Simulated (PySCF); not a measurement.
This PySCF input asks for the NMR shieldings of SMILES C=C[C@@H]1CC[AsH]C1, C$_{6}$H$_{11}$As; the geometry comes from PBE0-D3(BJ)/def2-SVP.

```python
import basis_set_exchange as bse
import numpy as np
from pyscf import gto, dft
from pyscf.prop import nmr

atoms = """
C     2.724506   -0.861163   -0.115405
C     1.723367    0.018890   -0.148920
C     0.286707   -0.283351    0.144724
C    -0.647926    0.032438   -1.028646
C    -2.079965   -0.199462   -0.569523
As   -2.214333    0.552346    1.264860
C    -0.221052    0.490877    1.373821
H     3.753524   -0.566959   -0.337662
H     2.549997   -1.912040    0.139321
H     1.939688    1.065259   -0.406773
H     0.198293   -1.364147    0.358755
H    -0.513349    1.088390   -1.324776
H    -0.389799   -0.582357   -1.907496
H    -2.304714   -1.275934   -0.500842
H    -2.833387    0.254206   -1.229329
H    -2.271098    2.003365    0.785803
H     0.164736    1.521626    1.376758
H     0.101666    0.015833    2.310911
"""
names = dict.fromkeys(["C", "As", "H"], "pcSseg-1")
basis = {el: gto.basis.parse(bse.get_basis(n, elements=[el], fmt="nwchem")) for el, n in names.items()}
mol = gto.M(atom=atoms, basis=basis, charge=0, verbose=0)
mf = dft.RKS(mol, xc="PBE")
mf.grids.level = 2
mf.grids.alignment = dft.numint.BLKSIZE   # the property module wants whole blocks of grid points
mf.conv_tol = 1e-9
mf.kernel()

calc = nmr.RKS(mf)   # GIAO
sigma = calc.kernel()   # uncoupled for a functional without exact exchange
for i, s in enumerate(sigma):   # ppm
    w = np.linalg.eigvalsh((s + s.T) / 2)
    print("%2d %-2s iso %8.1f  s11 %8.1f  s22 %8.1f  s33 %8.1f" % (i, mol.atom_pure_symbol(i), w.mean(), *w))
```

Problem. Give the expected output.

Solution. 
```
 0 C  iso     60.9  s11    -45.7  s22     79.7  s33    148.5
 1 C  iso     29.5  s11    -85.7  s22     41.7  s33    132.3
 2 C  iso    123.2  s11     97.0  s22    121.5  s33    151.2
 3 C  iso    134.4  s11    104.7  s22    148.1  s33    150.2
 4 C  iso    151.7  s11    124.3  s22    156.1  s33    174.7
 5 As iso   1395.9  s11   1107.5  s22   1509.8  s33   1570.5
 6 C  iso    151.1  s11    113.3  s22    156.4  s33    183.5
 7 H  iso     26.0  s11     22.9  s22     24.9  s33     30.3
 8 H  iso     25.9  s11     22.2  s22     25.1  s33     30.4
 9 H  iso     25.3  s11     22.3  s22     24.4  s33     29.3
10 H  iso     29.2  s11     26.3  s22     26.5  s33     34.7
11 H  iso     29.9  s11     25.7  s22     28.5  s33     35.4
12 H  iso     29.1  s11     24.0  s22     27.6  s33     35.6
13 H  iso     29.8  s11     24.2  s22     27.6  s33     37.4
14 H  iso     29.2  s11     24.1  s22     26.6  s33     37.0
15 H  iso     27.7  s11     21.7  s22     23.3  s33     38.0
16 H  iso     29.5  s11     24.1  s22     28.4  s33     36.2
17 H  iso     29.6  s11     24.1  s22     28.5  s33     36.3
```

These numbers come from an equivalent density-fitted implementation of the same equations, which agrees with the script to about 0.01 ppm for H and up to a few tenths of a ppm for heavy atoms, so last digits may differ.

Relativistic effects, spin–orbit coupling among them, are left out; they matter for As and for the light atoms bonded to it.

Size and cost of the density-fitted run: 198 basis functions, 73 s wall time on 1 thread of an Arm Neoverse N1, shared host; peak memory 1.1 GiB.
